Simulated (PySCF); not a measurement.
Job file and geometry (Å, from GFN2-xTB) of an NMR shielding run on `C=[C]1C[SiH2][SiH2][GeH2][GeH2]1`, C$_{3}$H$_{12}$Ge$_{2}$Si$_{2}$, GIAO PBE0/pcSseg-1 NMR shielding, non-relativistic, gas phase in PySCF; density fitting, a coarse starting grid and PySCF grid level 2 are the driver's defaults:

```
$ OMP_NUM_THREADS=1 python probes_run.py task.json out

{"job": {"kind": "nmr", "xc": "PBE0", "basis": "pcSseg-1"}, "charge": 0, "multiplicity": 1}
C     -2.174396    -0.216798     1.431822
C     -1.463266    -0.178908     0.313751
C     -0.843023    -1.408976    -0.265790
Si     0.915955    -1.732612     0.429550
Si     2.425742    -0.123323    -0.317500
Ge     1.261263     1.896363    -0.705280
Ge    -1.108817     1.516940    -0.620319
H     -2.603256     0.678643     1.853207
H     -2.363895    -1.137441     1.966239
H     -1.465371    -2.279182    -0.045908
H     -0.788110    -1.317081    -1.354530
H      0.788798    -1.764942     1.894483
H      1.282214    -3.090556    -0.000152
H      3.510572     0.126073     0.639294
H      3.090930    -0.518327    -1.567430
H      1.601679     2.615169    -1.996217
H      1.590255     2.979980     0.302036
H     -1.715130     1.379207    -2.004369
H     -1.951947     2.585021     0.039652
```

Problem. Write the output of this run.

Solution. 
```
coarse grid: 72864 points
cycle   1  E = -4853.0277788989  dE = -8.494e-01  |g| = 1.207e+00  |ddm| = 4.219e+00
cycle   2  E = -4852.9790306879  dE =  4.875e-02  |g| = 1.206e+00  |ddm| = 1.271e+00
cycle   3  E = -4853.1272875830  dE = -1.483e-01  |g| = 1.329e-01  |ddm| = 9.009e-01
cycle   4  E = -4853.1307300368  dE = -3.442e-03  |g| = 3.830e-02  |ddm| = 1.846e-01
cycle   5  E = -4853.1311497602  dE = -4.197e-04  |g| = 8.370e-03  |ddm| = 5.051e-02
cycle   6  E = -4853.1311631321  dE = -1.337e-05  |g| = 3.783e-03  |ddm| = 1.196e-02
cycle   7  E = -4853.1311668653  dE = -3.733e-06  |g| = 1.037e-03  |ddm| = 4.422e-03
final grid: 148016 points
cycle   8  E = -4853.1312130705  dE =  2.906e-07  |g| = 1.608e-03  |ddm| = 3.984e-03
cycle   9  E = -4853.1312117710  dE =  1.299e-06  |g| = 2.770e-03  |ddm| = 3.884e-03
cycle  10  E = -4853.1312137092  dE = -1.938e-06  |g| = 2.467e-04  |ddm| = 2.469e-03
cycle  11  E = -4853.1312137247  dE = -1.549e-08  |g| = 2.295e-05  |ddm| = 2.920e-04
cycle  12  E = -4853.1312137248  dE = -7.276e-11  |g| = 2.990e-06  |ddm| = 2.962e-05
converged SCF energy = -4853.1312137248

GIAO shielding tensors (ppm)
atom      isotropic    diamagn.    paramagn.     s11        s22        s33       span
  0 C       55.072     251.749    -196.676    -60.014     81.866    143.365    203.379
  1 C       31.176     263.934    -232.758    -80.977      8.381    166.124    247.102
  2 C      161.731     251.203     -89.472    146.438    149.532    189.222     42.784
  3 Si     409.088     879.378    -470.290    362.663    398.363    466.237    103.575
  4 Si     472.580     879.739    -407.159    462.699    470.310    484.732     22.033
  5 Ge    1709.819    2757.038   -1047.219   1655.037   1705.660   1768.759    113.723
  6 Ge    1536.034    2754.661   -1218.627   1409.654   1532.201   1666.248    256.594
  7 H       25.948      31.351      -5.402     22.250     23.644     31.951      9.701
  8 H       25.723      31.199      -5.476     21.638     24.691     30.840      9.201
  9 H       29.177      30.921      -1.744     24.404     27.320     35.809     11.405
 10 H       29.812      31.770      -1.958     26.290     29.873     33.273      6.983
 11 H       27.675      29.533      -1.858     24.170     26.063     32.791      8.620
 12 H       27.318      28.686      -1.368     23.318     25.022     33.613     10.295
 13 H       28.030      28.071      -0.042     23.665     25.320     35.104     11.439
 14 H       28.012      28.224      -0.212     23.808     25.537     34.691     10.883
 15 H       28.115      29.358      -1.244     21.081     22.129     41.134     20.053
 16 H       28.085      29.696      -1.611     21.222     22.487     40.547     19.325
 17 H       27.372      29.386      -2.013     21.380     21.989     38.748     17.369
 18 H       27.522      29.959      -2.437     20.802     22.148     39.617     18.814
```

Relativistic effects, spin–orbit coupling among them, are left out; they matter for Ge and for the light atoms bonded to it.

Size and cost of the density-fitted run: 241 basis functions, 2 min wall time on 1 thread of an Arm Neoverse N1, shared host; peak memory 1.1 GiB.
